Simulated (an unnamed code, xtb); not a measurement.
## Relative energy of two structures of CH4F2GaN

We compare X, `C[NH][Ga]([F])[F]`, a singlet, with Y, a singlet given by its coordinates. Both are isolated molecules in the gas phase, relaxed with PBE0-D4/def2-SVP; the shapes shown needn't be the lowest conformers.

X (Å):

```csv
atom,x (Å),y (Å),z (Å)
C,1.1227,-1.1952,-0.6405
F,-1.7178,0.1419,1.0104
F,-1.5372,2.3503,-0.9546
Ga,-0.8948,0.8473,-0.3544
N,0.5302,0.0479,-1.0780
H,2.1726,-1.0701,-0.3205
H,0.5680,-1.5952,0.2209
H,1.1022,-1.9701,-1.4277
H,0.9845,0.4849,-1.8708
```

Y (Å):

```xyz
9

C     0.1337   -0.1788   -0.7353
F    -2.1048    0.2358   -2.4216
F    -0.7437   -1.7935   -4.0326
Ga   -1.7089   -1.4977   -2.5819
N    -0.1435   -1.3165   -1.2242
H    -0.5173    0.6592   -1.0198
H     0.9864   -0.0196   -0.0605
H     0.4800   -2.0821   -0.9627
H    -2.7358   -2.5631   -2.1047
```

Close contacts (Å): C1–N5 1.27, F2–Ga4 1.79, F3–Ga4 1.77, Ga4–N5 2.08, C1–H6 1.10, C1–H7 1.10, Ga4–H9 1.55, N5–H8 1.02.

Quicker runs give these differences E(Y) − E(X): GFN2-xTB +0.5 kcal/mol; HF/STO-3G +27.0 kcal/mol (at GFN2-xTB geometries); r2SCAN-D4/def2-SVP +4.4 kcal/mol (at GFN2-xTB geometries).

Problem. Estimate E(Y) − E(X) at the level CCSD(T)/def2-SVP + ΔMP2/def2-TZVPP.

Solution. Calculated at CCSD(T)/def2-SVP + ΔMP2/def2-TZVPP: E(Y) − E(X) = +4.8 kcal/mol, so structure X lies lower.

How the difference moves with the method:

```
                             level          geometry  E(Y) − E(X) (kcal/mol)  departure from the last row (kcal/mol)  job, with rough time for the two
                          GFN2-xTB          GFN2-xTB                      +0.5                                    −4.4                      optimisation
                         HF/STO-3G          GFN2-xTB                     +27.0                                   +22.1              single point, 0.38 s
                r2SCAN-D4/def2-SVP          GFN2-xTB                      +4.4                                    −0.4               single point, 3.5 s
                  PBE0-D4/def2-SVP  PBE0-D4/def2-SVP                      +6.5                                    +1.7                optimisation, 48 s
                       HF/def2-SVP  PBE0-D4/def2-SVP                      +1.8                                    −3.0           part of the CCSD(T) run
                      MP2/def2-SVP  PBE0-D4/def2-SVP                      +5.8                                    +1.0           part of the CCSD(T) run
                  CCSD(T)/def2-SVP  PBE0-D4/def2-SVP                      +2.5                                    −2.3                      single point
CCSD(T)/def2-SVP + ΔMP2/def2-TZVPP  PBE0-D4/def2-SVP                      +4.8                                                        single point, 32 s
```

GFN2-xTB finds them nearly level. The largest departure from CCSD(T)/def2-SVP + ΔMP2/def2-TZVPP is that of HF/STO-3G, 22.1 kcal/mol. The last row adds to CCSD(T) the change of the MP2 difference between the two basis sets, here +2.3 kcal/mol.

With harmonic frequencies from PBE0-D4/def2-SVP (ideal gas, rigid rotor, one conformer each, 298.15 K, 1 atm): on the last row, ΔE + ΔZPE = +2.6, ΔH = +2.5, ΔG = +3.0 kcal/mol.

The correlated steps freeze 13 core orbitals; the filled d shell of Ga is correlated, in a basis made for valence electrons. Mirror images aren't counted in ΔG. Codes used: unnamed code, xtb 6.7.1; the last row on 2 threads of Arm Neoverse V2 on a shared host.
